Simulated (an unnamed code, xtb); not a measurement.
One start relaxed at several levels (xtb for GFN2-xTB, else the unnamed code in def2-TZVP; correlated levels with the program's default frozen cores; the unnamed code runs restricted): C2H4GaN, drawn as [NH2][Ga]1[CH]=[CH]1.

```xyz
8

N      0.1169     1.4382    -1.6005
C      0.6731    -1.3578     0.9219
C     -0.5675    -0.9994     1.2351
Ga     0.0840     0.0431    -0.4292
H      0.4034     2.3210    -1.1251
H     -0.8217     1.6182    -2.0163
H      1.5519    -1.9723     1.1395
H     -1.4400    -1.0911     1.8745
```
Charge 0, spin multiplicity 1.

MP2 started from a stationary point reached with PBE/def2-TZVP. Bonds are judged by distance (1.2 times the sum of covalent radii, 1.32 for bridging hydrogen, 1.5 where pieces are held stiffly; atoms across a flat four-ring of two O, N, S or halogen bridges, and doubly bridged s-block atoms, are not joined).

```json
[
 {"level": "GFN2-xTB", "first stationary point": "minimum of the loosely bound pieces", "lowering from it (kcal/mol)": "0.0", "final structure": "complex of GaH2N + C2H2 (closest contact N···H 2.9 Å)", "point group": "C1", "C–C bonds (Å)": "1.196", "C–Ga bonds (Å)": "-", "Ga–N bonds (Å)": "1.899", "lowest mode (cm⁻¹)": "29", "rough cost (core-s, shared machine)": "-"},
 {"level": "PBE", "first stationary point": "minimum", "lowering from it (kcal/mol)": "0.0", "final structure": "same bonds", "point group": "Cs", "C–C bonds (Å)": "1.368", "C–Ga bonds (Å)": "1.903", "Ga–N bonds (Å)": "1.822", "lowest mode (cm⁻¹)": "97", "rough cost (core-s, shared machine)": "200"},
 {"level": "PBE0", "first stationary point": "minimum", "lowering from it (kcal/mol)": "0.0", "final structure": "same bonds", "point group": "Cs", "C–C bonds (Å)": "1.358", "C–Ga bonds (Å)": "1.887", "Ga–N bonds (Å)": "1.800", "lowest mode (cm⁻¹)": "113", "rough cost (core-s, shared machine)": "300"},
 {"level": "MP2", "first stationary point": "minimum", "lowering from it (kcal/mol)": "0.0", "final structure": "same bonds", "point group": "Cs", "C–C bonds (Å)": "…", "C–Ga bonds (Å)": "…", "Ga–N bonds (Å)": "1.800", "lowest mode (cm⁻¹)": "…", "rough cost (core-s, shared machine)": "800 (from a pre-relaxed start)"}
]
```

Problem. Estimate the withheld MP2 entries.

Solution. 
- MP2, C–C bonds (Å): 1.372
- MP2, C–Ga bonds (Å): 1.891
- MP2, lowest mode (cm⁻¹): 124

GFN2-xTB: Distances between the pieces and their soft modes are only loosely converged.
PBE: Another start of this set ends 15.5 kcal/mol lower at this level (bonds 1 C–C, 2 C–Ga, 2 C–H, 1 C–N, 1 Ga–H, 1 Ga–N, 1 H–N; C1).
PBE, PBE0, MP2: The multiplicity was held at 1; other spin states were not compared, and one may lie lower.
PBE0: Another start of this set ends 15.1 kcal/mol lower at this level (bonds 1 C–C, 2 C–Ga, 2 C–H, 1 C–N, 1 Ga–H, 1 Ga–N, 1 H–N; C1).
MP2: Another start of this set ends 14.1 kcal/mol lower at this level (CH3Ga + CHN, closest contact N···Ga 2.65 Å; Cs).
